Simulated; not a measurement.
Si₄H₇⁻. Charge -1, multiplicity 1. Geometry relaxed at B3LYP-D4/def2-SVPD.

Cartesian coordinates in Å:
```
Si -0.188 -0.375 -1.427
Si -0.572 -0.456 1.926
Si 1.223 -0.939 0.389
Si -1.142 1.095 0.166
H 0.359 0.116 -2.743
H 0.165 0.507 2.864
H 2.420 -0.020 0.293
H -2.584 1.484 -0.064
H -1.120 -1.500 -1.784
H 1.841 -2.318 0.353
H -0.402 2.406 0.027
```

The structure comes from a short search, and lower isomers may exist.

Task: Estimate the harmonic wavenumbers at RKS B3LYP-D4/def2-SVPD (unscaled). Is this a minimum?

Result: 92, 185, 270, 341, 359, 378, 403, 417, 443, 461, 567, 580, 621, 657, 670, 706, 707, 926, 935, 954, 1970, 2074, 2079, 2081, 2088, 2106, 2133 cm⁻¹. Yes, no mode is imaginary beyond noise. Zero-point energy 150.7 kJ/mol. Run time 2.2 min (4 threads of Arm Neoverse V2 on a shared host).
